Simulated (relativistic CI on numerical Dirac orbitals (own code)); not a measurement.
**Calculated levels, Mt5+**

Method of calculation: Dirac-Coulomb-Breit CI, separate exchange-only KLI orbitals for each configuration, QED by a radiative potential, valence Slater integrals scaled by 0.85, P86 correlation energy added to each configuration (own radial code, finite nucleus).

CI space (outside the closed core [Xe] 4f14 5d10 5f14 6s2): 6p⁶6d⁴, 6p⁶6d³7s, 6p⁶6d³7p, 6p⁶6d³6f, 6p⁶6d²7s7p, 6p⁶6d³6g, 6p⁶6d³8s, 6p⁶6d³7d, 6p⁵6d⁵, 6p⁶6d³8p, 6p⁶6d²6f7s, 6p⁶6d³7f, 6p⁶6d³8d, 6p⁶6d²7s², 6p⁶6d7s²7p, 6p⁶6d6f7s², 6p⁶6d6g7s², 6p⁶6d7s²8s, 6p⁶6d7s²7d, 6p⁶6d²7p², 6p⁶6d7s7p², 6p⁶6d7p³, 6p⁶6d6f7p², 6p⁶6d6g7p², 6p⁶6d7p²8s, 6p⁶6d7p²7d. Double excitations out of closed p, d and f shells are left out; levels of such configurations are missing from the list, as are those of other unlisted configurations, and high levels can miss mixing partners.

The lowest level is 6p⁶6d⁴ ³P0, with 54 % of that term; Hund's rules for 6p⁶6d⁴ give ⁵D with J = 0, of which the calculation keeps J, while another term leads.

| No. | Configuration | Term | J | E (cm⁻¹) | % | Landé g | Lifetime (s) | jj configuration (%) |
| --- | --- | --- | --- | --- | --- | --- | --- | --- |
| 1 | 6p⁶6d⁴ | ³P | 0 | 0.0 | 54 |  |  | 6d3/2^4 (93) |
| 2 | 6p⁶6d⁴ | ⁵D | 1 | 14404.4 | 66 | 1.500 | 1.15e-02 | 6d3/2^3 6d5/2 (95) |
| 3 | 6p⁶6d⁴ | ⁵D | 2 | 22436.8 | 65 | 1.347 | 6.31e-02 | 6d3/2^3 6d5/2 (68) |
| 4 | 6p⁶6d⁴ | ³F | 4 | 25027.8 | 32 | 1.144 |  | 6d3/2^3 6d5/2 (91) |
| 5 | 6p⁶6d⁴ | ⁵D | 3 | 26171.0 | 47 | 1.269 | 7.62e-01 | 6d3/2^3 6d5/2 (70) |
| 6 | 6p⁶6d⁴ | ⁵D | 0 | 35971.0 | 61 |  | 2.78e-03 | 6d3/2^2 6d5/2^2 (89) |
| 7 | 6p⁶6d⁴ | ³F | 2 | 38406.9 | 35 | 1.035 | 5.12e-03 | 6d3/2^2 6d5/2^2 (74) |
| 8 | 6p⁶6d⁴ | ³H | 4 | 39137.0 | 43 | 1.139 | 1.05e-02 | 6d3/2^2 6d5/2^2 (88) |
| 9 | 6p⁶6d⁴ | ³G | 3 | 40680.4 | 48 | 1.058 | 8.45e-03 | 6d3/2^2 6d5/2^2 (72) |
| 10 | 6p⁶6d⁴ | ³P | 1 | 41990.5 | 42 | 1.168 | 8.94e-03 | 6d3/2^2 6d5/2^2 (70) |
| 11 | 6p⁶6d⁴ | ³H | 5 | 44745.7 | 70 | 1.083 | 1.63e-02 | 6d3/2^2 6d5/2^2 (99) |
| 12 | 6p⁶6d⁴ | ³D | 2 | 46752.5 | 34 | 1.206 | 2.15e-02 | 6d3/2^2 6d5/2^2 (63) |
| 13 | 6p⁶6d⁴ | ³H | 6 | 47699.3 | 58 | 1.096 | 3.44e+00 | 6d3/2^2 6d5/2^2 (96) |
| 14 | 6p⁶6d⁴ | ³F | 3 | 49775.5 | 43 | 1.144 | 1.08e-02 | 6d3/2^2 6d5/2^2 (81) |
| 15 | 6p⁶6d⁴ | ³G | 4 | 50010.1 | 60 | 1.033 | 3.41e-02 | 6d3/2^2 6d5/2^2 (91) |
| 16 | 6p⁶6d³7s | ⁵F | 1 | 50836.2 | 68 | 0.289 | 1.38e-02 | 6d3/2^3 7s (64) |
| 17 | 6p⁶6d⁴ | ³F | 2 | 54313.8 | 34 | 1.049 | 5.66e-03 | 6d3/2^2 6d5/2^2 (55) |
| 18 | 6p⁶6d³7s | ⁵F | 2 | 57299.1 | 39 | 1.059 | 7.05e-03 | 6d3/2^2 6d5/2^2 (31) |
| 19 | 6p⁶6d⁴ | ³F | 4 | 58196.2 | 41 | 1.224 | 4.57e-03 | 6d3/2 6d5/2^3 (55) |
| 20 | 6p⁶6d⁴ | ³F | 3 | 61771.0 | 40 | 1.118 | 2.73e-03 | 6d3/2 6d5/2^3 (86) |
| 21 | 6p⁶6d⁴ | ³G | 5 | 65519.2 | 59 | 1.155 | 7.14e-03 | 6d3/2 6d5/2^3 (85) |
| 22 | 6p⁶6d⁴ | ³D | 1 | 65547.2 | 69 | 0.795 | 2.35e-03 | 6d3/2 6d5/2^3 (74) |
| 23 | 6p⁶6d⁴ | ¹G | 4 | 65645.4 | 37 | 1.109 | 6.09e-03 | 6d3/2^2 6d5/2^2 (59) |
| 24 | 6p⁶6d⁴ | ³P | 2 | 66281.9 | 37 | 1.282 | 1.09e-02 | 6d3/2^2 6d5/2^2 (47) |
| 25 | 6p⁶6d³7s | ⁵F | 3 | 66326.9 | 81 | 1.228 | 6.04e-03 | 6d3/2^2 6d5/2 7s (84) |
| 26 | 6p⁶6d⁴ | ¹S | 0 | 68528.6 | 48 |  | 3.06e-03 | 6d3/2 6d5/2^3 (57) |
| 27 | 6p⁶6d⁴ | ¹I | 6 | 68750.4 | 58 | 1.070 | 6.17e-03 | 6d3/2 6d5/2^3 (96) |
| 28 | 6p⁶6d⁴ | ³F | 2 | 69682.9 | 41 | 1.130 | 3.26e-03 | 6d3/2 6d5/2^3 (35) |
| 29 | 6p⁶6d⁴ | ¹F | 3 | 73023.2 | 41 | 1.090 | 5.05e-03 | 6d3/2 6d5/2^3 (83) |
| 30 | 6p⁶6d³7s | ⁵P | 1 | 73292.3 | 54 | 1.925 | 5.26e-03 | 6d3/2^2 6d5/2 7s (79) |
| 31 | 6p⁶6d³7s | ⁵F | 4 | 73928.7 | 63 | 1.253 | 7.20e-03 | 6d3/2^2 6d5/2 7s (62) |
| 32 | 6p⁶6d⁴ | ³P | 2 | 73937.5 | 25 | 1.275 | 3.60e-03 | 6d3/2^2 6d5/2 7s (37) |
| 33 | 6p⁶6d³7s | ⁵F | 5 | 78660.1 | 39 | 1.243 | 5.97e-03 | 6d3/2^2 6d5/2 7s (67) |
| 34 | 6p⁶6d⁴ | ³P | 1 | 80543.0 | 53 | 1.387 | 2.58e-03 | 6d3/2 6d5/2^3 (56) |
| 35 | 6p⁶6d⁴ | ³F | 3 | 80727.5 | 45 | 1.014 | 4.77e-03 | 6d3/2 6d5/2^3 (56) |
| 36 | 6p⁶6d⁴ | ¹G | 4 | 80874.5 | 34 | 1.001 | 4.43e-03 | 6d3/2 6d5/2^3 (45) |
| 37 | 6p⁶6d³7s | ³F | 2 | 81934.3 | 26 | 0.976 | 2.29e-03 | 6d3/2^2 6d5/2 7s (51) |
| 38 | 6p⁶6d³7s | ³P | 0 | 83074.5 | 33 |  | 1.05e-02 | 6d3/2^2 6d5/2^2 (39) |
| 39 | 6p⁶6d⁴ | ¹D | 2 | 84687.6 | 31 | 1.101 | 2.66e-03 | 6d5/2^4 (36) |
| 40 | 6p⁶6d³7s | ³G | 3 | 85489.2 | 29 | 1.141 | 3.70e-03 | 6d3/2^2 6d5/2 7s (56) |
| 41 | 6p⁶6d³7s | ³H | 4 | 86462.3 | 30 | 1.027 | 3.44e-03 | 6d3/2^2 6d5/2 7s (39) |
| 42 | 6p⁶6d³7s | ³D | 1 | 87403.0 | 24 | 1.148 | 2.02e-03 | 6d3/2^2 6d5/2 7s (39) |
| 43 | 6p⁶6d³7s | ⁵P | 3 | 88371.3 | 57 | 1.375 | 3.15e-03 | 6d3/2^2 6d5/2 7s (42) |
| 44 | 6p⁶6d⁴ | ³F | 4 | 89087.5 | 44 | 1.146 | 1.93e-03 | 6d5/2^4 (77) |
| 45 | 6p⁶6d³7s | ³P | 0 | 90232.2 | 53 |  | 2.30e-03 | 6d3/2^2 6d5/2 7s (49) |
| 46 | 6p⁶6d³7s | ³H | 5 | 94166.6 | 46 | 1.186 | 3.11e-03 | 6d3/2 6d5/2^2 7s (71) |
| 47 | 6p⁶6d³7s | ³G | 4 | 97453.6 | 24 | 1.110 | 2.00e-03 | 6d3/2 6d5/2^2 7s (39) |
| 48 | 6p⁶6d⁴ | ¹D | 2 | 98699.8 | 28 | 1.247 | 1.94e-03 | 6d3/2 6d5/2^2 7s (54) |
| 49 | 6p⁶6d³7s | ³F | 2 | 100274.9 | 33 | 0.965 | 2.09e-03 | 6d3/2^2 6d5/2 7s (46) |
| 50 | 6p⁶6d³7s | ³F | 3 | 100628.8 | 52 | 1.089 | 1.41e-03 | 6d3/2 6d5/2^2 7s (78) |
| 51 | 6p⁶6d³7s | ³P | 1 | 101164.5 | 49 | 1.610 | 1.66e-03 | 6d3/2 6d5/2^2 7s (77) |
| 52 | 6p⁶6d³7s | ³F | 2 | 103440.6 | 22 | 1.034 | 1.63e-03 | 6d3/2 6d5/2^2 7s (41) |
| 53 | 6p⁶6d³7s | ³H | 6 | 103540.0 | 99 | 1.166 | 3.54e-03 | 6d3/2 6d5/2^2 7s (99) |
| 54 | 6p⁶6d³7s | ³F | 4 | 104724.9 | 48 | 1.067 | 1.81e-03 | 6d3/2 6d5/2^2 7s (96) |
| 55 | 6p⁶6d³7s | ³F | 3 | 107658.1 | 57 | 1.158 | 1.91e-03 | 6d3/2 6d5/2^2 7s (66) |
| 56 | 6p⁶6d³7s | ³D | 3 | 109724.1 | 62 | 1.257 | 1.85e-03 | 6d3/2 6d5/2^2 7s (86) |
| 57 | 6p⁶6d³7s | ¹H | 5 | 110151.9 | 49 | 1.052 | 2.23e-03 | 6d3/2 6d5/2^2 7s (85) |
| 58 | 6p⁶6d³7s | ³P | 1 | 110484.3 | 43 | 1.011 | 1.17e-03 | 6d3/2 6d5/2^2 7s (67) |
| 59 | 6p⁶6d³7s | ³P | 0 | 110528.9 | 69 |  | 1.50e-03 | 6d3/2 6d5/2^2 7s (59) |
| 60 | 6p⁶6d³7s | ³P | 2 | 112068.9 | 28 | 1.171 | 1.40e-03 | 6d3/2 6d5/2^2 7s (65) |
| 61 | 6p⁶6d³7s | ³F | 4 | 113177.9 | 69 | 1.196 | 1.73e-03 | 6d3/2 6d5/2^2 7s (85) |
| 62 | 6p⁶6d²7s² | ³F | 2 | 115426.0 | 25 | 1.045 | 2.03e-03 | 6d3/2^2 (36) |
| 63 | 6p⁶6d³7s | ³G | 5 | 119634.0 | 48 | 1.148 | 1.49e-03 | 6d5/2^3 7s (74) |
| 64 | 6p⁶6d³7s | ¹F | 3 | 121498.0 | 59 | 1.077 | 1.49e-03 | 6d3/2 6d5/2^2 7s (68) |
| 65 | 6p⁶6d³7s | ³P | 2 | 122780.2 | 51 | 1.304 | 1.31e-03 | 6d3/2 6d5/2^2 7s (55) |
| 66 | 6p⁶6d⁴ | ¹S | 0 | 123348.7 | 43 |  | 9.74e-04 | 6d5/2^4 (58) |
| 67 | 6p⁶6d³7s | ³D | 1 | 125354.7 | 54 | 0.820 | 1.54e-03 | 6d3/2 6d5/2^2 7s (84) |
| 68 | 6p⁶6d²7s² | ³F | 2 | 126255.1 | 44 | 0.820 | 1.25e-03 | 6d3/2 6d5/2^2 7s (43) |
| 69 | 6p⁶6d³7p | ⁵G° | 2 | 126337.9 | 38 | 0.656 | 9.26e-10 | 6d3/2^3 7p1/2 (91) |
| 70 | 6p⁶6d³7s | ³F | 4 | 127930.9 | 40 | 1.099 | 1.02e-03 | 6d5/2^3 7s (89) |

Energies count from the lowest computed level; ° marks odd parity; lifetimes are radiative, by E1, M1, E2 decay to levels of this space only; some are left blank where a channel outside the calculation adds to the decay or the decay crosses a small, uncertain gap. Filled j subshells are mostly left out of the jj labels.

The mean weight of the leading LS term, summed over parents, in these 70 levels is 47 %, and that of the leading jj configuration (from the same eigenvectors) 67 %, so jj coupling describes them better and the LS labels are nominal.

At this charge configurations can still be misplaced by up to about 7 % of their energy. Levels and lines within the n = 5 or 6 shells can be off by up to 10 % or somewhat more, and those that change n by about 2 %, since core polarisation is missing.

LS names give the leading component of a level, which can be under half, so a name can repeat, a term be missing and a line seem to break the LS rules.

The run behind this took 8.1 s on one thread of Arm Neoverse N1. The host was shared, so the time is rough.
